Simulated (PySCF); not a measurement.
# Mayer bond orders and bond lengths

Compound: C8H11BO.
Numbering: `[cH:1]1[cH:2][o:3][c:4]([B:5]2[CH2:6][CH2:7][CH2:8][CH2:9]2)[cH:10]1` (hydrogens: H11 on C1; H12 on C2; H13, H14 on C6; H15, H16 on C7; H17, H18 on C8; H19, H20 on C9; H21 on C10)

Geometry (PBE0-D3(BJ)/def2-SVP, Å), atoms numbered from 1 in this order:
```xyz
21
C8H11BO angstrom
C      3.492   -0.799   -0.033
C      3.413    0.554   -0.233
O      2.147    0.965   -0.228
C      1.335   -0.124   -0.020
B     -0.184    0.062    0.022
C     -0.975    1.399   -0.241
C     -2.419    1.065    0.161
C     -2.579   -0.434   -0.117
C     -1.248   -1.067    0.319
C      2.149   -1.233    0.104
H      4.399   -1.398    0.007
H      4.172    1.318   -0.387
H     -0.560    2.312    0.212
H     -0.910    1.561   -1.338
H     -3.179    1.675   -0.353
H     -2.549    1.249    1.243
H     -3.461   -0.868    0.380
H     -2.720   -0.590   -1.201
H     -1.052   -2.068   -0.097
H     -1.241   -1.191    1.422
H      1.799   -2.250    0.276
```

Bond orders from the PBE0/pcSseg-1 density (PySCF). One conformer (not necessarily the lowest) at the PBE0-D3(BJ)/def2-SVP geometry, without solvent, vibrations or thermal averaging.

Task: How far do the computed orders between heavy atoms stray from the drawn ones?

Result: The largest departure is 0.566, at O3–C4 (drawn aromatic, 0.934), counting aromatic bonds as 1.5. The bonds drawn aromatic range from 0.93 to 1.54.

Task: Set the Mayer orders of the bonds between heavy atoms beside their lengths.

Result: 
| bond | drawn as | length (Å) | Mayer order |
| --- | --- | --- | --- |
| C1–C2 | aromatic | 1.370 | 1.536 |
| C2–O3 | aromatic | 1.331 | 1.144 |
| O3–C4 | aromatic | 1.374 | 0.934 |
| C4–B5 | single | 1.531 | 1.012 |
| B5–C6 | single | 1.576 | 0.991 |
| C6–C7 | single | 1.536 | 1.040 |
| C7–C8 | single | 1.532 | 1.023 |
| C8–C9 | single | 1.537 | 1.040 |
| C4–C10 | aromatic | 1.381 | 1.523 |
| C10–C1 | aromatic | 1.418 | 1.303 |
| C9–B5 | single | 1.579 | 0.982 |

By pair of heavy elements: C–C: lowest C7–C8 (1.023, 1.532 Å), highest C1–C2 (1.536, 1.370 Å). C–O: lowest O3–C4 (0.934, 1.374 Å), highest C2–O3 (1.144, 1.331 Å). B–C: lowest C9–B5 (0.982, 1.579 Å), highest C4–B5 (1.012, 1.531 Å).

Task: And the bonds to hydrogen?

Result: C–H: 0.91 to 0.99 (11 bonds).

Task: Sum the orders of all bonds at each heavy atom with more than one neighbour and set the sums beside the valence in the SMILES.

Result: C1 3.825 (drawn 4), C2 3.661 (drawn 4), O3 2.078 (drawn 2), C4 3.469 (drawn 4), B5 2.985 (drawn 3), C6 3.885 (drawn 4), C7 3.978 (drawn 4), C8 3.977 (drawn 4), C9 3.880 (drawn 4), C10 3.815 (drawn 4). Orders between atoms that aren't bonded are not in these sums.

For a closed shell the Mayer order of atoms A and B is Σ (PS)μν (PS)νμ over the basis functions μ on A and ν on B, with P the density and S the overlap matrix.

Cost: the PBE0/pcSseg-1 NMR shielding run behind this (21 atoms in its input) took 42 s on one thread of Arm Neoverse V2, with a peak memory of 1.2 GiB. The host was shared with other jobs, which can slow a run.
